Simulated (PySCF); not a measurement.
Isomers of C2H8OSi. Isolated molecules, 0 K electronic values unless said otherwise. One relaxed conformer stands for each flexible species; it need not be the lowest. Strings in code marks are SMILES.

The S1–T1 gap (TDA) from two functionals at the same geometries (r2SCAN-D4/def2-TZVP), both in PySCF: PBE-D3(BJ)/def2-TZVP and r2SCAN-D4/def2-TZVP. Excitations are Tamm–Dancoff values on a coarser integration grid. The basis has no diffuse functions, so Rydberg states are missing or too high.

| species | PBE-D3(BJ)/def2-TZVP (eV) |
|---|---|
| `C[C@@H](O)[SiH3]` (Si–C–O–H torsion 178°) | 0.22 |
| `C[SiH2]CO` (C–Si–C–O torsion 173°, Si–C–O–H torsion -54°) | 0.33 |
| `OCC[SiH3]` (H–O–C–C torsion -62°, O–C–C–Si torsion -49°) | 0.24 |
| `C[SiH](C)O` (C–Si–O–H torsion 68°) | 0.29 |

Q: What does r2SCAN-D4/def2-TZVP give for each?

A: 
- `C[C@@H](O)[SiH3]` (Si–C–O–H torsion 178°): 0.30
- `C[SiH2]CO` (C–Si–C–O torsion 173°, Si–C–O–H torsion -54°): 0.46
- `OCC[SiH3]` (H–O–C–C torsion -62°, O–C–C–Si torsion -49°): 0.31
- `C[SiH](C)O` (C–Si–O–H torsion 68°): 0.42
Over these rows, drawn at random from the members with no instability flagged (it was tested for open shells, ions and some series alone), PBE minus r2SCAN-D4: mean -0.10 eV, from -0.13 eV to -0.07 eV.
